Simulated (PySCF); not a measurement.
Ranking problems on computed properties.

Species are written as SMILES; each is one conformer at its optimised geometry, gas phase, non-relativistic unless stated. Electronic properties by PySCF.

The conformers computed, where there is a choice (atom-mapped SMILES and torsion angles):
- `[CH2:1]=[CH:2][c:3]1[p:4][cH:5][o:6][c:7]1[O:8][CH3:9]`: C1–C2–C3–P4 0°, O6–C7–O8–C9 0°
- `[CH2:1]=[CH:2]/[N:3]=[CH:4]\[N:5]=[CH2:6]`: C1–C2–N3–C4 -166°, N3–C4–N5–C6 58°
- `[O:1]=[C:2]1[O:3][CH2:4][CH:5]=[C:6]1[CH2:7][SiH2:8][F:9]`: C5–C6–C7–Si8 -107°, C6–C7–Si8–F9 61°
- `[N:1]#[C:2][CH2:3][CH2:4][C@H:5]([SiH3:6])[C:7]#[N:8]`: C2–C3–C4–C5 64°, C3–C4–C5–Si6 -175°
- `[CH2:1]=[N:2][SiH2:3][n:4]1[cH:5][cH:6][cH:7][cH:8]1`: C1–N2–Si3–N4 128°, N2–Si3–N4–C5 47°
- `[SiH3:1][NH:2][c:3]1[cH:4][cH:5][cH:6][n:7][cH:8]1`: Si1–N2–C3–C4 -179°
- `[CH:1]#[C:2][CH2:3][NH:4][CH2:5][SiH2:6][C:7]#[N:8]`: C2–C3–N4–C5 -78°, C3–N4–C5–Si6 65°, N4–C5–Si6–C7 44°
- `[H]/[N:3]=[C:2](/[CH3:1])[CH2:4][C:5]#[N:6]`: C1–C2–C4–C5 66°
- `[CH2:1]=[CH:2][C:3](=[O:4])[SiH3:5]`: C1–C2–C3–O4 -174°
- `[CH3:1][CH2:2][PH2+:3][c:4]1[cH:5][cH:6][o:7][cH:8]1`: C1–C2–P3–C4 -58°, C2–P3–C4–C5 -55°

The conformers of `O=[P@@H]1CC[C@@H]([SiH3])C1` aren't listed.

Question: Rank by lowest singlet excitation, highest first (TDDFT PBE0/def2-SVPD at GFN2-xTB geometries).
A. `C1(=CCOC1=O)C[SiH2]F`
B. `[SiH3]Nc1cccnc1`
C. `n1c([nH]cc1)C`
D. `C=C/N=C\N=C`
E. `C=Cc1pcoc1OC`
F. `C=N[SiH2]n1cccc1`
G. `N#CCC[C@H]([SiH3])C#N`

Answer: G (7.38 eV), C (5.80 eV), A (5.03 eV), B (4.71 eV), E (4.18 eV), F (3.96 eV), D (3.45 eV).

Question: Rank by static isotropic polarisability, lowest first (PBE0/def2-SVPD at GFN2-xTB geometries).
A. `C=Cc1pcoc1OC`
B. `C=C/N=C\N=C`
C. `[SiH3]NC1=CC=CN=C1`
D. `O=[P@@H]1CC[C@H](C1)[SiH3]`
E. `C=N[SiH2]n1cccc1`

Answer: B (71.0 au), D (94.9 au), E (96.4 au), C (99.4 au), A (105.3 au).

Question: Rank by HOMO–LUMO gap, highest first (PBE0/def2-SVPD at GFN2-xTB geometries).
A. `N#CCC[C@H]([SiH3])C#N`
B. `Cc1ncc[nH]1`
C. `C=C/N=C\N=C`
D. `C#CCNC[SiH2]C#N`
E. `c1ccncc1N[SiH3]`
F. `C/C(=N/[H])CC#N`

Answer: A (8.70 eV), F (7.20 eV), B (6.96 eV), D (6.30 eV), E (5.63 eV), C (4.79 eV).

Question: Rank by HOMO energy, lowest first (PBE0/def2-SVPD at GFN2-xTB geometries).
A. `C=C/N=C\N=C`
B. `CC[PH2+]c1ccoc1`
C. `O=C1OCC=C1C[SiH2]F`
D. `C#CCNC[SiH2]C#N`
E. `C=CC(=O)[SiH3]`
F. `[SiH3][C@H](C#N)CCC#N`

Answer: B (-11.33 eV), F (-9.01 eV), C (-7.83 eV), E (-7.06 eV), D (-6.78 eV), A (-6.48 eV).

Q: By how much do the two ends of that ranking differ?

A: By 4.85 eV, between `C=C/N=C\N=C` and `CC[PH2+]c1ccoc1`.

Question: Rank by dipole moment, highest first (PBE0/def2-SVPD at GFN2-xTB geometries).
A. `C=C/N=C\N=C`
B. `O=C1OCC=C1C[SiH2]F`
C. `C#CCNC[SiH2]C#N`
D. `N#CCC[C@H]([SiH3])C#N`
E. `C=CC(=O)[SiH3]`
F. `CC1=NC=CN1`

Answer: D (4.30 D), B (3.92 D), F (3.62 D), C (3.42 D), E (3.08 D), A (2.80 D).

Q: Give the two extremes of that set in atomic units.

A: `C=C/N=C\N=C`: 1.10 au; `N#CCC[C@H]([SiH3])C#N`: 1.69 au.

Question: Rank by lowest triplet excitation (Tamm–Dancoff), lowest first (TDA PBE0/def2-SVPD at GFN2-xTB geometries).
A. `[H]/N=C(/C)CC#N`
B. `C=CC(=O)[SiH3]`
C. `C#CCNC[SiH2]C#N`
D. `C=C/N=C\N=C`

Answer: B (2.36 eV), D (2.74 eV), A (4.45 eV), C (4.91 eV).

Q: Give the two extremes of that set in kJ/mol.

A: `C=CC(=O)[SiH3]`: 228 kJ/mol; `C#CCNC[SiH2]C#N`: 474 kJ/mol.

Timing: 12 timed runs behind this (TDDFT PBE0/def2-SVPD; inputs of 11 to 18 atoms) took 18 s to 2.3 min of wall time each (median 49 s), on one thread of various AMD EPYC, Arm Neoverse and Intel Xeon processors (where recorded). Some hosts were shared with other jobs.
